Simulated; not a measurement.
Th LIII, configuration [Kr] 4d2.

All-electron calculation, scalar-relativistic Kohn-Sham, PBE, spin-unpolarised, spherical densities, point nucleus. Program: a radial shooting solver on a logarithmic mesh with Libxc functionals.

Energy parts (eV):
total: -665136.20
kinetic: 785083.25
electron-nucleus: -1568725.23
Hartree: 127807.28
exchange-correlation: -9301.49

Orbitals (lengths in bohr, moments of r in powers of bohr; <r^-3> diverges for s and p1/2; r(90%) holds 90 % of the orbital's charge):
orbital  occ.  eigenvalue (eV)  <r^-3>  r(90%)       <r^4>      <r>
1s          2        -112814.0       -  0.0260   2.193e-07  0.01408
2s          2        -23153.09       -  0.0923  0.00003024  0.05913
2p          6        -19815.54   43380  0.0896  0.00002698  0.05481
3s          2        -7761.629       -   0.221    0.001014   0.1509
3p          6        -6823.084   10770   0.230    0.001168   0.1540
3d         10        -6010.597    1224   0.215   0.0008725   0.1394
4s          2        -3617.104       -   0.429     0.01486   0.3033
4p          6        -3271.914    3615   0.452     0.01812   0.3168
4d          2        -2949.391   405.0   0.456     0.01848   0.3140
5s          0        -2081.298       -   0.717      0.1196   0.5175
5p          0        -1923.474    1604   0.753      0.1453   0.5414

The highest occupied level is 4d at -2949.4 eV. The density falls to 0.001 e/bohr^3 at r = 0.85 bohr.

Timing: the run behind this needed 0.13 s (wall time) on one thread (processor not recorded).
